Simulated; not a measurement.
Hg, 80 electrons, occupied as [Kr] 4d10 4f14 5s2 5p5 5d10 6s2 6d1 (not the ground configuration).

All-electron calculation, Dirac Kohn-Sham, PBE, spin-unpolarised, spherical densities, finite nucleus; open shells are shared between the two j in proportion to 2j + 1; Fermi nuclear charge, rms radius 5.4648 fm. Program: a radial shooting solver on a logarithmic mesh with Libxc functionals.

Energy parts (hartree):
total: -19654.6805
kinetic: 22658.0059
electron-nucleus: -49539.4024
Hartree: 7599.7995
exchange-correlation: -373.0835

Orbitals (lengths in bohr, moments of r in powers of bohr; <r^-3> diverges for s and p1/2):
orbital     occ.  eigenvalue (hartree)  <r^-3>  small-component weight
1s1/2          2             -3050.545       -                9.25e-02
2s1/2          2             -540.6285       -                2.13e-02
2p1/2          2             -518.8931       -                2.14e-02
2p3/2          4             -447.3183   21440                1.89e-02
3s1/2          2             -128.6295       -                7.11e-03
3p1/2          2             -118.7993       -                7.06e-03
3p3/2          4             -102.9457    5010                6.36e-03
3d3/2          4             -86.60851   876.4                6.24e-03
3d5/2          6             -83.21123   723.1                6.05e-03
4s1/2          2             -28.63576       -                2.42e-03
4p1/2          2             -24.41326       -                2.33e-03
4p3/2          4             -20.58506    1214                2.06e-03
4d3/2          4             -13.66875   191.2                1.86e-03
4d5/2          6             -12.95474   154.2                1.79e-03
5s1/2          2              -4.74548       -                6.29e-04
4f5/2          6              -4.05374   32.76                1.42e-03
4f7/2          8              -3.89933   31.09                1.39e-03
5p1/2    1.66667              -3.34253       -                5.45e-04
5p3/2    3.33333              -2.65799   213.5                4.61e-04
5d3/2          4              -0.75102   20.71                2.75e-04
5d5/2          6              -0.67605   16.14                2.56e-04
6s1/2          2              -0.47507       -                8.84e-05
6d3/2        0.4              -0.02647  0.1261                3.36e-06
6d5/2        0.6              -0.02601  0.1045                3.28e-06

The highest occupied level is 6d5/2 at -0.708 eV. The density falls to 0.001 e/bohr^3 at r = 4.09 bohr.

The run behind this took 0.19 s on one thread (processor not recorded).
